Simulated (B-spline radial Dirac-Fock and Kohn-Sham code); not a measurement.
# Relative photoemission cross sections at 6000 eV: 3d3/2, 3d5/2, Np to Hs

Model: independent-particle photoionisation in a Dirac-Hartree-Slater potential with a Latter tail, all multipoles, thresholds from Dirac-Fock ΔSCF. Program: a radial B-spline solver. Cross sections are relative to C 1s, computed as 0.2011 kb at this energy; β is from the dipole term. Free atoms in their tabulated ground configurations, whose changes along a row show as steps; without correlation, outer binding energies come out low.

```csv
Z,element,σ 3d3/2,σ 3d5/2,β 3d5/2,binding 3d5/2 (eV)
93,Np,266,353,1.18,3672.9
94,Pu,279,370,1.17,3781.9
95,Am,293,389,1.16,3897.6
96,Cm,307,407,1.14,4020.7
97,Bk,322,427,1.12,4133.4
98,Cf,337,447,1.10,4253.5
102,No,400,531,0.98,4748.8
103,Lr,417,553,0.94,4886.9
104,Rf,434,576,0.89,5020.5
105,Db,451,600,0.84,5159.2
106,Sg,469,623,0.77,5299.9
107,Bh,487,648,0.70,5442.5
108,Hs,437,673,0.60,5587.0
```
